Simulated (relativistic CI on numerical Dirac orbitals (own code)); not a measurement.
**Ions with 58 electrons, Cf⁴⁰⁺ to Lr⁴⁵⁺**

Method of calculation: Dirac-Coulomb-Breit CI, separate exchange-only KLI orbitals for each configuration, model QED (radiative potential, 1s self-energy scaled to tabulated hydrogen-like ionisation energies), unscaled Slater integrals (own radial code, finite nucleus).

CI space (outside the closed core [Ar] 3d10 4s2): 4p6 4d10 4f10 5s2, 4p6 4d10 4f12, 4p6 4d10 4f4 5s2 5p6, 4p6 4d10 4f11 5s, 4p6 4d10 4f11 6s, 4p6 4d9 4f12 5s, 4p5 4d10 4f12 5s. The list is cut by size and lacks configurations that can hold low levels.

Energies above each ion's lowest level, in cm⁻¹. Levels are followed by their leading LS label, which can pass from one level to another where the coupling changes.

```tsv
Ion	4p6 4d10 4f12 3H_6	4p6 4d10 4f12 3F_4	4p6 4d10 4f12 1D_2	4p6 4d10 4f12 3H_5	4p6 4d10 4f12 1G_4	4p6 4d10 4f12 3P_0	4p6 4d10 4f12 3F_3
Cf⁴⁰⁺	0.0	15382.4	68284.3	133766.4	151873.1	153983.1	156656.7
Es⁴¹⁺	?	?	?	?	?	?	?
Fm⁴²⁺	0.0	15784.5	71122.2	151951.1	170833.7	160951.7	175795.7
Md⁴³⁺	0.0	15987.2	72533.6	161683.8	180952.9	164424.1	186008.4
No⁴⁴⁺	0.0	16191.2	73941.0	171860.0	191514.7	167889.4	196666.7
Lr⁴⁵⁺	0.0	16396.9	75345.3	182492.6	202532.4	171348.5	207783.6
```

Fill in the row of Es⁴¹⁺.

4p6 4d10 4f12 3H_6 0.0, 4p6 4d10 4f12 3F_4 15583.0, 4p6 4d10 4f12 1D_2 69706.1, 4p6 4d10 4f12 3H_5 142649.2, 4p6 4d10 4f12 1G_4 161144.3, 4p6 4d10 4f12 3P_0 157471.5, 4p6 4d10 4f12 3F_3 166015.7 (cm⁻¹).

The lowest level keeps the configuration 4p6 4d10 4f12 and J = 6 throughout.

Between Z = 100 and 103 the energy of 4p6 4d10 4f12 3F_4 follows a local power law Z^1.3. For orientation: electrostatic splittings inside a shell grow about linearly with the screened charge, excitations that change n as its square, and fine structure as its fourth power; written in Z itself the exponents are larger, since the screened charge grows faster in proportion.

Cost: 6 timed runs behind this took 0.64 to 0.67 s of wall time each (median 0.65 s), on one thread (processor not recorded).
